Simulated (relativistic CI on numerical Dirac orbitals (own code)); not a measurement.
## One change at a time: Cm⁵⁶⁺

Base calculation: Dirac-Coulomb-Breit CI, KLI orbitals optimised for each configuration, model QED, unscaled Slater integrals.

CI space (outside the closed core [Ar] 3d10): 4s2 4p6 4d4, 4s2 4p6 4d3 4f, 4s2 4p5 4d5, 4s 4p6 4d5, 4s 4p6 4d4 4f, 4s2 4p6 4d3 5s, 4s2 4p6 4d3 5d, 4s2 4p6 4d3 5g, 4p6 4d6, 4p5 4d7, 4s2 4p6 4d2 5s2, 4s2 4p6 4d 4f 5s2, 4s 4p6 4d2 4f 5s2, 4s2 4p6 4d 5s2 5d. Double excitations out of closed p, d and f shells are left out; levels of such configurations are missing from the list, as are those of other unlisted configurations, and high levels can miss mixing partners.

Variants: (1) QED terms removed; (2) only the first configuration. Shifts of the energy above 4s2 4p6 4d4 3P_0, in cm⁻¹, for the lowest level and the first level of each name with at least 55 % of one term (blank where a level changes its place among those of its configuration and J or its character, or is not in the variant):

| Level | Base | Δ(1) | Δ(2) |
| --- | --- | --- | --- |
| 4s2 4p6 4d4 3P_0 | 0 | 0 | 0 |
| 4s2 4p6 4d4 5D_0 | 1119939 | -2494 | -47 |
| 4s2 4p6 4d4 3H_5 | 1164893 | -2501 | -1069 |
| 4s2 4p6 4d4 1I_6 | 1182008 | -2505 | -1454 |
| 4s2 4p6 4d4 1S_0 | 1446695 | -2518 | +2560 |
| 4s2 4p6 4d4 3G_5 | 1758430 | -3751 | -444 |
| 4s2 4p6 4d4 3H_6 | 1762857 | -3755 | -1486 |
| 4s2 4p6 4d4 3P_1 | 1873310 | -3730 | +2035 |
| 4s2 4p6 4d4 1G_4 | 1879085 | -3734 | +664 |

At this charge energies of transitions that change n are usually good to better than 1 %, and those within a shell (Δn = 0) to a few per cent.

Ionisation energy from the two ground configurations alone: base 3514.56 eV. The NIST ASD value (theoretical) is 3515 eV.

LS names give the leading component of a level, which can be under half, so a name can repeat, a term be missing and a line seem to break the LS rules.

Timing: 3 timed runs behind this needed 0.05 to 1.1 s of wall time each, on one thread of Intel Xeon 6975P-C (Granite Rapids). The hosts were shared with other jobs, which can slow a run.
